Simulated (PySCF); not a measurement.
Si2GeH6SClF

The system: Si2GeH6SClF, a small molecule; neutral, singlet. The structure, one conformer, was relaxed in the gas phase by PBE0-D3(BJ)/def2-SVP. No frequency run checks that it is a minimum.

SMILES: [F][Ge]([SiH3])([Cl])[S][SiH3]

Coordinates in Å:
```
Ge1    -0.398   -0.507    0.095
Si2    -1.721   -0.693    2.064
F3     -1.197    0.444   -1.135
S4      1.560    0.459    0.395
Si5     1.882    1.119   -1.647
Cl6    -0.155   -2.436   -0.841
H7     -2.990   -1.388    1.708
H8     -0.927   -1.493    3.039
H9     -1.984    0.677    2.588
H10     1.120    2.364   -1.936
H11     3.345    1.391   -1.719
H12     1.504    0.035   -2.595
```

Shieldings: GIAO PBE0/pcSseg-1. Shifts are against computed references at the same level: H TMS (σ 31.27 ppm), Si TMS (σ 352.0 ppm). Core levels by delta-SCF with SCAN, pcX-2 on the ionised atom and pcseg-1 elsewhere, spin-free X2C (2p3/2 is the spin-free 2p value less a third of a first-order spin-orbit splitting); from the vacuum level, for chosen atoms.

(1) Give the NMR and core-level values of the distinct atoms.

(2) By CAM-B3LYP/def2-SVPD (TDDFT singlets, Tamm-Dancoff triplets, ionisation by delta-SCF), where does absorption start, and what does vertical ionisation take?

## Answers

(1) 
| atoms | bonded to | σ (ppm) | δ (ppm) | core level (eV) |
| --- | --- | --- | --- | --- |
| Ge1 | 1 Cl + 1 F + 1 S + 1 Si | 1167.7 | - | - |
| Si2 | 1 Ge + 3 H | 439.4 | -87.4 | 2p3/2 107.42 |
| F3 | 1 Ge | 304.0 | - | 1s 691.25 |
| S4 | 1 Ge + 1 Si | 681.6 | - | 2p3/2 168.90 |
| Si5 | 1 S + 3 H | 404.0 | -52.0 | 2p3/2 107.36 |
| Cl6 | 1 Ge | 795.3 | - | 2p3/2 205.51 |
| H7 H8 H9 | 1 Si | 27.30 | 3.96 | - |
| H10 H11 H12 | 1 Si | 26.47 | 4.79 | - |

Values are those of this one static structure, with the three H of a rotating XH3 group averaged; atoms that internal rotation interchanges would show their mean in an NMR spectrum.

(2) The lowest singlet lies at 5.56 eV (f 0.013), the strongest of the first 6 at 6.65 eV (f 0.177), the lowest triplet at 5.10 eV; vertical ionisation takes 9.71 eV.

Shieldings and excitations lack spin-orbit coupling, which matters at and next to atoms heavier than Zn.

Cost: 3 timed runs behind this (inputs of 12 atoms) took 45 s to 4 min of wall time each, on one thread of Arm Neoverse V1. Among them: PBE0/pcSseg-1 NMR shielding, 45 s; TDDFT CAM-B3LYP/def2-SVPD, 4 min. This isn't a like-for-like benchmark. The hosts were shared, so the times are rough.
